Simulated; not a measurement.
Sg60+, configuration [Kr] 4d10.

Calculated with a radial shooting solver on a logarithmic mesh with Libxc functionals: scalar-relativistic Kohn-Sham, r2SCAN, spin-unpolarised, spherical densities, finite nucleus; meta-GGA in the generalised Kohn-Sham scheme; Fermi nuclear charge, rms radius 5.97 fm (estimated from 0.836 A^(1/3) + 0.57 fm).

Energy parts (Ry):
total: -75398.4408
kinetic: 96931.1497
electron-nucleus: -185858.9248
Hartree: 14477.7932
exchange-correlation: -948.4589

Orbitals (lengths in bohr, moments of r in powers of bohr; r(max) is where P^2 peaks):
1s: occ. 2; eigenvalue (Ry) -12433.33; <r> 0.01087; r(max) 0.006074
2s: occ. 2; eigenvalue (Ry) -2661.502; <r> 0.04557; r(max) 0.03812
2p: occ. 6; eigenvalue (Ry) -2127.527; <r> 0.04465; r(max) 0.03432
3s: occ. 2; eigenvalue (Ry) -877.0577; <r> 0.1175; r(max) 0.1090
3p: occ. 6; eigenvalue (Ry) -731.7973; <r> 0.1249; r(max) 0.1155
3d: occ. 10; eigenvalue (Ry) -634.6992; <r> 0.1145; r(max) 0.09524
4s: occ. 2; eigenvalue (Ry) -392.1781; <r> 0.2399; r(max) 0.2349
4p: occ. 6; eigenvalue (Ry) -340.7432; <r> 0.2590; r(max) 0.2545
4d: occ. 10; eigenvalue (Ry) -302.1497; <r> 0.2595; r(max) 0.2521
4f: occ. 0; eigenvalue (Ry) -270.1910; <r> 0.2375; r(max) 0.2062
5s: occ. 0; eigenvalue (Ry) -217.9365; <r> 0.4178; r(max) 0.4273
5p: occ. 0; eigenvalue (Ry) -195.3475; <r> 0.4501; r(max) 0.4633

The highest occupied level is 4d at -4111.0 eV. The density falls to 0.001 e/bohr^3 at r = 0.75 bohr.

Run time: the run behind this took 0.11 s (wall time) on one thread (processor not recorded).
